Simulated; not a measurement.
Values are calculated unless marked as measured or tabulated.
Es LXXX, configuration [Ar] 3d2. Level of theory: scalar-relativistic Kohn-Sham, exchange-only LDA, spin-polarised, spherical densities, point nucleus; open shells are filled with parallel spins first (spin-orbit coupling, left out, can overturn this in heavy ions) (a radial shooting solver on a logarithmic mesh with Libxc functionals).

Unscreened Slater integrals over Kohn-Sham orbitals (cm^-1). They are taken over the spin-up orbitals. Empty in this configuration: 4s.

integral     value
F0(3d,3d)  1700300
F2(3d,3d)   880780
F4(3d,3d)   570300
F0(3d,3p)  1584100
F2(3d,3p)   758650
G1(3d,3p)   805470
G3(3d,3p)   541320
F0(3d,3s)  1611300
G2(3d,3s)   675310
F0(3d,2p)  2147300
F2(3d,2p)   654550
G1(3d,2p)   621940
G3(3d,2p)   357840
F0(3d,4s)  1013000
G2(3d,4s)   103640
F0(3p,3p)  1520100
F2(3p,3p)   753690
F0(3p,3s)  1538900
G1(3p,3s)  1000700
F0(3p,2p)  2018700
F2(3p,2p)   520700
G0(3p,2p)   212880
G2(3p,2p)   234890
F0(3p,4s)   993220
G1(3p,4s)   108060
F0(3s,3s)  1562400
F0(3s,2p)  2035000
G1(3s,2p)   219290
F0(3s,4s)   999060
G0(3s,4s)    83134
F0(2p,2p)  4140600
F2(2p,2p)  1938300
F0(2p,4s)  1152800
G1(2p,4s)    67133
F0(4s,4s)   816270

Derived for the open shells (J is the average intra-shell exchange parameter used in DFT+U). 3d: Racah B = F2/49 - 5 F4/441 = 11510 cm^-1, C = 35 F4/441 = 45260 cm^-1, C/B = 3.93, F4/F2 = 0.647, J = (F2 + F4)/14 = 103600 cm^-1.

The calculation behind this needed 0.16 s on one thread (processor not recorded).
